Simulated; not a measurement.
Pr+, configuration [Xe] 4f3 6s(up 1, down 0).

All-electron calculation, scalar-relativistic Kohn-Sham, PBE, spin-polarised, spherical densities, point nucleus; open shells are filled with parallel spins first (spin-orbit coupling, left out, can overturn this in heavy ions). Program: a radial shooting solver on a logarithmic mesh with Libxc functionals.

Energy parts (hartree):
part                       energy
total                  -9237.1808
kinetic                 9811.1649
electron-nucleus      -22399.3344
Hartree                 3566.6896
exchange-correlation    -215.7008

Orbitals (lengths in bohr, moments of r in powers of bohr; r(max) is where P^2 peaks):
| orbital | occ. | eigenvalue (hartree) | <r^2> | r(max) | <1/r> | <r^4> |
|---|---|---|---|---|---|---|
| 1s up | 1 | -1536.969 | 0.0007895 | 0.01541 | 64.70 | 1.645e-06 |
| 1s down | 1 | -1536.969 | 0.0007895 | 0.01541 | 64.70 | 1.645e-06 |
| 2s up | 1 | -247.4265 | 0.01253 | 0.08725 | 14.93 | 0.0002697 |
| 2s down | 1 | -247.4262 | 0.01253 | 0.08725 | 14.93 | 0.0002697 |
| 2p up | 3 | -221.4005 | 0.01001 | 0.07028 | 14.11 | 0.0001981 |
| 2p down | 3 | -221.4003 | 0.01001 | 0.07028 | 14.11 | 0.0001981 |
| 3s up | 1 | -53.54754 | 0.08476 | 0.2491 | 5.430 | 0.01087 |
| 3s down | 1 | -53.52097 | 0.08470 | 0.2490 | 5.433 | 0.01085 |
| 3p up | 3 | -45.30564 | 0.08480 | 0.2439 | 5.136 | 0.01136 |
| 3p down | 3 | -45.27919 | 0.08473 | 0.2438 | 5.139 | 0.01133 |
| 3d up | 5 | -33.73729 | 0.07219 | 0.2006 | 4.873 | 0.009360 |
| 3d down | 5 | -33.71675 | 0.07211 | 0.2005 | 4.875 | 0.009334 |
| 4s up | 1 | -10.83789 | 0.4374 | 0.5790 | 2.266 | 0.2785 |
| 4s down | 1 | -10.76203 | 0.4370 | 0.5789 | 2.267 | 0.2780 |
| 4p up | 3 | -8.14678 | 0.4948 | 0.6046 | 2.088 | 0.3667 |
| 4p down | 3 | -8.06988 | 0.4943 | 0.6043 | 2.089 | 0.3661 |
| 4d up | 5 | -4.29954 | 0.6145 | 0.6359 | 1.820 | 0.6176 |
| 4d down | 5 | -4.22122 | 0.6143 | 0.6354 | 1.820 | 0.6186 |
| 5s up | 1 | -1.66940 | 2.543 | 1.351 | 0.8790 | 9.580 |
| 5s down | 1 | -1.61437 | 2.576 | 1.358 | 0.8713 | 9.839 |
| 5p up | 3 | -1.02027 | 3.508 | 1.530 | 0.7424 | 19.12 |
| 5p down | 3 | -0.97475 | 3.559 | 1.542 | 0.7349 | 19.65 |
| 6s up | 1 | -0.30994 | 18.25 | 3.586 | 0.3116 | 492.3 |
| 4f up | 3 | -0.28299 | 1.874 | 0.6927 | 1.192 | 12.32 |
| 4f down | 0 | -0.21334 | 2.060 | 0.6932 | 1.168 | 15.57 |

The highest occupied level is 4f up at -7.701 eV. Spin moment in Bohr magnetons: 4. The density falls to 0.001 e/bohr^3 at r = 4.62 bohr. Summed over all electrons, <r^2> = 61.66 bohr^2, which gives a Langevin (diamagnetic) susceptibility term of -48.8 x 10^-6 cm^3/mol.

Time and hardware: the calculation behind this took 0.26 s (wall time) on one thread (processor not recorded).
